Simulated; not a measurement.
Initial-state core-level shifts of the californium ion Cf3+ when its valence configuration changes from [Rn] 5f9. Calculated with a radial shooting solver on a logarithmic mesh with Libxc functionals: Dirac Kohn-Sham, PBE, spin-unpolarised, spherical densities, finite nucleus; open shells are shared between the two j in proportion to 2j + 1; Fermi nuclear charge, rms radius 5.84 fm (estimated from 0.836 A^(1/3) + 0.57 fm). Shifts are changes of the shell-averaged eigenvalues in eV (positive: less bound); the change of the density at the nucleus, which sets a Mossbauer isomer shift, is in e/bohr^3, on a base of 1.028e+07.

valence,2p,4p,4d,6s,density at nucleus
5f8 6d1,-5.847,-6.194,-6.189,-3.799,+180
5f7 6d2,-12.006,-12.727,-12.715,-7.586,+376
5f8.5 7s0.5,-3.872,-4.019,-4.018,-2.875,+331
5f8 7s1,-7.912,-8.209,-8.206,-5.799,+694
5f7 7s1 7p1,-17.880,-18.482,-18.472,-13.145,+1010
5f6 6d2 7s1,-20.725,-21.783,-21.761,-13.458,+1165
5f8 7p1,-9.359,-9.653,-9.650,-7.221,+230
5f7 7p2,-19.293,-19.894,-19.883,-14.513,+497
5f6 6d2 7p1,-22.149,-23.211,-23.189,-14.848,+646

Time and hardware: 10 timed runs behind this took 0.21 to 0.24 s of wall time each (median 0.23 s), on one thread (processor not recorded).
